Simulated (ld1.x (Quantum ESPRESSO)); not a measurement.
# astatine, TM: configuration errors across variants

ld1.x (Quantum ESPRESSO) 7.5 input, shortened:

```
&input
   title='At', zed=85., rel=1, dft='PBE', iswitch=3,
   config='[Xe] 4f14 5d10 6s2 6p5 6d-2'
 /
 &inputp
   pseudotype=2, tm=.true., lloc=0,
   nlcc=.true.
 /
3
6P  2  1   5.00   0.00  2.30  2.30  0.0
6D  3  2  -2.00   0.15  2.30  2.30  0.0
6S  1  0   2.00   0.00  1.60  1.60  0.0
 &test
   configts(1)='6s2 6p5'
 /
```

All-electron excitation energies from the reference (eV): (1) 6s2 6p4 10.484; (2) 6s2 6p3 29.187; (3) 6s2 6p2 56.813; (4) 6s2 6p4.5 4.267; (5) 6s2 6p1 93.928; (6) 6s1 6p6 12.865; (7) 6s2 6p5.3 -1.676.

The default core radius of the base comes out at 1.56 bohr.

1 further variants failed, have other tests or too few solved ones, and are left out.

A true bound ghost makes a file unfit for plane-wave use even where its test errors are small: the radial tests pick states by their node count and pass the ghost by.

Errors AE − PS in meV (a dash: test not solved or not reliable):

```csv
change,(1),(2),(3),(4),(5),(6),(7),bound ghosts
base,-7.9,-37,-117,-2.6,-296,-29,+0.7,d
wave 6d channel at 0.15 Ry: rc 2.30 bohr becomes 6d channel at 0.15 Ry: rc 1.92 bohr,-7.9,-37,-117,-2.6,-296,-29,+0.7,d
core correction a·sin(br)/r model core inside 1.32 bohr,-7.9,-37,-117,-2.6,-293,-29,+0.7,d
wave 6s (bound): rc 1.60 bohr becomes 6s (bound): rc 2.14 bohr,-7.6,-35,-112,-2.5,-284,-33,+0.7,d
local potential the d channel,-19,-86,-227,-4.9,-456,-41,+0.1,"s, p"
wave 6d channel at 0.15 Ry: rc 2.30 bohr becomes 6d channel at -0.2 Ry: rc 2.30 bohr,-7.9,-37,-117,-2.6,-296,-29,+0.7,d
```

Question: Give the same row for: all radii but the core radius scaled by about 1.15 (s 1.84, p 2.64, d 2.64 bohr).

Answer: -7.9, -40, -132, -2.5, -349, -18, +0.7; bound ghosts: none.

Run times: 7 timed runs behind this took 1.6 to 1.7 s of wall time each (median 1.6 s), on one thread (processor not recorded).
